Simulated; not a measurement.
Mt, 109 electrons, occupied as [Rn] 5f14 6d7 7s2 (a chosen configuration; the ground configuration is not known).

Method: Dirac Kohn-Sham, PBEsol, spin-unpolarised, spherical densities, finite nucleus; open shells fill j = l - 1/2 first; Fermi nuclear charge, rms radius 6.02 fm (estimated from 0.836 A^(1/3) + 0.57 fm); computed with a radial shooting solver on a logarithmic mesh with Libxc functionals.

Energy parts (eV):
part                       energy
total                 -1195679.59
kinetic                1656324.97
electron-nucleus      -3265035.05
Hartree                 430854.14
exchange-correlation    -17823.64

Orbitals (lengths in bohr, moments of r in powers of bohr; r(max) is where P^2 peaks; r(90%) holds 90 % of the orbital's charge):
orbital,occ.,eigenvalue (eV),r(max),<r^4>,<r^2>,r(90%)
1s1/2,2,-177727.1,0.005679,7.442e-08,0.0001553,0.0196
2s1/2,2,-35625.51,0.03652,9.100e-06,0.002215,0.0684
2p1/2,2,-34674.84,0.02425,4.811e-06,0.001443,0.0579
2p3/2,4,-25383.79,0.03572,0.00001329,0.002591,0.0751
3s1/2,2,-9463.531,0.1047,0.0003264,0.01457,0.167
3p1/2,2,-9000.001,0.09547,0.0002647,0.01276,0.159
3p3/2,4,-6768.270,0.1178,0.0005505,0.01874,0.190
3d3/2,4,-6037.852,0.08923,0.0003332,0.01375,0.169
3d5/2,6,-5643.137,0.09477,0.0004026,0.01528,0.177
4s1/2,2,-2653.252,0.2319,0.006175,0.06569,0.345
4p1/2,2,-2428.322,0.2262,0.005980,0.06389,0.343
4p3/2,4,-1799.700,0.2673,0.01126,0.08827,0.402
4d3/2,4,-1447.687,0.2534,0.01079,0.08423,0.399
4d5/2,6,-1343.179,0.2641,0.01261,0.09128,0.415
4f5/2,6,-880.2214,0.2168,0.01060,0.07906,0.399
4f7/2,8,-849.8363,0.2214,0.01140,0.08218,0.406
5s1/2,2,-663.3489,0.4639,0.09197,0.2572,0.675
5p1/2,2,-564.4687,0.4691,0.1015,0.2682,0.693
5p3/2,4,-388.5326,0.5476,0.1921,0.3688,0.812
5d3/2,4,-244.1382,0.5690,0.2639,0.4232,0.882
5d5/2,6,-218.8540,0.5918,0.3129,0.4604,0.920
5f5/2,6,-51.4435,0.6494,0.8360,0.6920,1.17
5f7/2,8,-46.5289,0.6628,0.9350,0.7288,1.20
6s1/2,2,-110.6166,0.9348,1.779,1.122,1.42
6p1/2,2,-76.7965,0.9882,2.497,1.311,1.54
6p3/2,4,-43.3702,1.190,5.889,1.989,1.91
6d3/2,4,-7.0891,1.488,33.97,4.248,2.93
6d5/2,3,-4.9068,1.591,53.59,5.194,3.26
7s1/2,2,-8.0305,2.286,109.3,8.289,3.98

The highest occupied level is 6d5/2 at -4.907 eV. The density falls to 0.001 e/bohr^3 at r = 4.54 bohr.

The run behind this took 0.23 s (wall time) on one thread (processor not recorded).
